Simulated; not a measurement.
Reaction (silylene formation by 1,1-elimination): `CC[Si](O)(O)OC` → ethanol + `CO[Si]O`

Gas-phase electronic energies from the program, PBE0-D4/def2-TZVP geometries. CCSD(T)/CBS is the MP2 limit (def2-TZVPP, def2-QZVPP) plus CCSD(T) − MP2 in def2-TZVPP, frozen cores. Each species was taken in one conformer, which may not be the lowest.

```
         species  MP2/def2-SVP energy (Eh)
`CC[Si](O)(O)OC`                -633.82205
           `CCO`                -154.44627
       `CO[Si]O`                -479.25299
```

Work out ΔE.

ΔE = (-154.44627) + (-479.25299) − (-633.82205) = 0.12279 Eh = +322.4 kJ/mol. CCSD(T)/CBS gives +337.5 kJ/mol.

Largest T1 diagnostic among the species: 0.014.

From r2SCAN to r2SCAN0 (25 % exact exchange), in def2-TZVPP and without D4, ΔE moves by +10.1 kJ/mol. The D4 term adds +23.3 kJ/mol with B3LYP and +13.4 kJ/mol with PBE0; it sums over pairs of atoms, weighted by their polarisabilities, and B3LYP, whose exchange is more repulsive, gets the larger term. In def2-TZVPP, CCSD(T) changes the Hartree–Fock value by +3.4 kJ/mol (the triples alone add −0.5 kJ/mol) and MP2 changes it by +22.1 kJ/mol.

B3LYP here is the variant with VWN-RPA as its local correlation; programs differ in this.

Wall-clock times of runs on species here (8 to 17 atoms): CCSD(T)/def2-SVP single point (3 runs), 1.8 to 2.4 s each on 2 to 3 threads, plus one NVIDIA H100 GPU for one of the runs; PBE0-D4/def2-TZVP vibrational analysis (2 runs), 63 to 85 s each on 2 threads. The processor wasn't recorded. Some GPUs were shared with other jobs. The program was a development build.
